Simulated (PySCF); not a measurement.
# cis-RuI2(CO)4: computed shieldings and shifts

cis-RuI2(CO)4, C4I2O4Ru, point group C2v.

Geometry:
```csv
atom,x (Å),y (Å),z (Å)
Ru1,0.102,-0.006,0.096
I2,0.028,0.020,2.838
C3,0.217,-0.025,-1.806
O4,0.273,-0.037,-2.940
I5,2.845,-0.020,0.024
C6,-1.800,0.000,0.209
O7,-2.935,0.003,0.264
C8,0.282,1.939,0.256
O9,0.415,3.055,0.375
C10,0.272,-1.950,0.288
O11,0.399,-3.065,0.426
```

GIAO calculations in PySCF on the PBE0-D3(BJ)/def2-SVP structure: isolated species, scalar relativity only through the core potential, equivalent atoms averaged; basis pcSseg-1 (def2-TZVP on I, def2-TZVP on Ru).

Question: Give the isotropic shieldings (ppm) with PBE0, wB97X-D.

Answer: 
```csv
atoms,environment,PBE0,wB97X-D
O9/O11,oxygen bonded to C,-100.8,-102.7
O4/O7,oxygen bonded to C,-76.7,-83.8
C8/C10,"carbon bonded to O, Ru",-27.2,-29.1
C3/C6,"carbon bonded to O, Ru",-21.2,-25.9
HOMO–LUMO gap (eV),–,4.28,7.63
```

Question: And the chemical shifts, against references computed in the same way?

Answer: 
| atoms | nucleus, reference | PBE0 | wB97X-D |
| --- | --- | --- | --- |
| O9/O11 | 17O, H2O | 435.4 | 435.9 |
| O4/O7 | 17O, H2O | 411.3 | 417.0 |
| C8/C10 | 13C, TMS | 211.6 | 213.6 |
| C3/C6 | 13C, TMS | 205.6 | 210.4 |

Question: Which part of the shielding of O9/O11 depends on the functional?

Answer: Diamagnetic: PBE0 399, wB97X-D 399 ppm; paramagnetic: PBE0 -500, wB97X-D -502 ppm. The diamagnetic part, set mainly by inner electrons, hardly moves; the paramagnetic part goes with low-lying magnetically allowed excitations and carries the spread.

I, Ru is described by an effective core potential, so it has no shielding of its own here; spin–orbit effects on the atoms bonded to it, which can be large, are absent, and the values of these neighbours are rough. Unscaled 17O shifts of doubly bonded oxygen tend to come out too high, by tens of ppm or more. Experimental scales use liquid or dissolved standards, which lie at an offset from isolated H2O (liquid H2O: subtract about 36 ppm).

Of two timed runs behind this (inputs of 11 atoms), the shorter took 2.2 min of wall time and the longer 2.4 min, on one thread of Arm Neoverse V1. The hosts were shared with other jobs.
